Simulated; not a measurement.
Input (wB97X-V/def2-TZVPD):

Input:
```yaml
crystal:
  periodic: [false, false, false]
  atoms:
    - {symbol: C, position_ang: [1.10126503, -0.42590153, 0.11882443]}
    - {symbol: N, position_ang: [0.05902261, 0.36914836, 0.25462138]}
    - {symbol: C, position_ang: [-1.13701915, 0.20228262, -0.27306636]}
    - {symbol: H, position_ang: [2.03612484, -0.17060416, 0.61036532]}
    - {symbol: H, position_ang: [1.07185192, -1.35069917, -0.47726420]}
    - {symbol: H, position_ang: [-1.39316111, -0.65888258, -0.90885189]}
    - {symbol: H, position_ang: [-1.91344924, 0.93786092, -0.08114727]}
basis:
  gaussian:
    orbitals: def2-TZVPD
hamiltonian:
  xc: {name: wB97X-V}
total_charge: -1
output: {forces: true}
```

End of the output:

```
mean field evaluation 4: about -3627.5230 eV, gradient 9.7e-1 eV
mean field evaluation 8: about -3627.5189 eV, gradient 4.7e-2 eV
mean field evaluation 16: about -3627.5189 eV, gradient 2.1e-5 eV
mean field -3627.51892690 eV, -133.3088617429 hartree, gradient 2.1e-5 eV, S^2 0.000000; 0 other end points of the search recorded, 0 dependent functions left out
the calculation of the forces begins
reference -3627.51892495 eV, -133.3088616714 hartree; 12, 12 occupied and 135, 135 virtual orbitals, 731 factors
Total energy: -3627.51892495 eV, -133.3088616714 hartree
Atom 0 at     1.101265    -0.425902     0.118824 Å, force    -0.031347    -0.071949    -0.056628 eV/Å
Atom 1 at     0.059023     0.369148     0.254621 Å, force     0.017259     0.107942     0.074453 eV/Å
Atom 2 at    -1.137019     0.202283    -0.273066 Å, force     0.006635    -0.082608    -0.049978 eV/Å
Atom 3 at     2.036125    -0.170604     0.610365 Å, force     0.056992     0.046351     0.049465 eV/Å
Atom 4 at     1.071852    -1.350699    -0.477264 Å, force    -0.057518    -0.021850    -0.034132 eV/Å
Atom 5 at    -1.393161    -0.658883    -0.908852 Å, force     0.045890    -0.050872    -0.016027 eV/Å
Atom 6 at    -1.913449     0.937861    -0.081147 Å, force    -0.037912     0.072986     0.032848 eV/Å
Dipole moment:    -0.018279    -0.114320    -0.078853 e Å
```
